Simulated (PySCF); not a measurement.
How the electrostatic solvation energy scales with the dielectric constant

System: H5GeMgN (SMILES [NH2][Mg][GeH3]), singlet, geometry from GFN2-xTB (such geometries of metal compounds can be far from the true shape). Level: PBE0/6-31G in PySCF. Sums are taken with unrounded values, so a last digit can differ.

IEF-PCM at a fixed geometry gives E(solvent) - E(gas) = -13.53 kcal/mol in dimethylsulfoxide (ε = 46.826). Other solvents: chloroform (ε = 4.7113), toluene (ε = 2.3741).

Q: Estimate the other solvents by scaling with f(ε) = (ε - 1)/(2ε + 1) (Onsager, for a dipole).

A: f = 0.4842 for dimethylsulfoxide; each estimate is -13.53 × f(ε)/0.4842.
| solvent | f(ε) | estimate (kcal/mol) | IEF-PCM run (kcal/mol) |
|---|---|---|---|
| chloroform | 0.3561 | -9.95 | -9.28 |
| toluene | 0.2390 | -6.68 | -5.88 |
The scaling leaves out higher multipoles, the cavity's shape and the solute's polarisation. Cavity and dispersion terms are in neither column.
